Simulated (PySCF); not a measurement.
Geometry (Å), X unknown:
```
atom      x      y      z
  X1   0.01  -0.01   0.00
  H2   1.64  -0.01   0.00
  C3   0.01   1.92  -0.01
  N4   0.01   3.09  -0.01
  C5   0.00   4.49  -0.02
  H6   0.82   4.87  -0.65
  H7   0.13   4.88   1.00
  H8  -0.95   4.87  -0.42
  H9  -1.63   0.00   0.01
 C10   0.00  -1.93   0.01
 N11  -0.01  -3.10   0.02
 C12  -0.01  -4.50   0.03
 H13  -0.08  -4.89  -1.00
 H14  -0.88  -4.88   0.60
 H15   0.91  -4.89   0.49
```

Total charge 0, multiplicity 1, PBE0-D3(BJ)/def2-SVP geometry.

GIAO shieldings of the other atoms, PBE0, x2c-TZVPall-2c with free s on X and pcSseg-1 elsewhere, two-component X2C with screened spin–orbit coupling, gas phase (PySCF).

```csv
atoms,spin-free (ppm),with spin–orbit (ppm)
N4/N11,67.2,67.4
C3/C10,12.3,21.4
C5/C12,156.9,157.4
H2/H9,31.63,33.01
H6/H7/H8/H13/H14/H15,27.86,27.89
```

The difference holds spin–orbit coupling.

**Question.** What is X, and roughly what is its own shielding with spin–orbit coupling?

**Answer.** X is palladium (Pd); σ = 1814 ppm at X1. The compound is trans-PdH2(CNMe)2, C₄H₈N₂Pd.

Cost: of two timed runs behind this (inputs of 15 atoms), the shorter needed 2 min of wall time and the longer 6.7 min, on one thread of Arm Neoverse N1. The hosts were shared, so the times are rough.
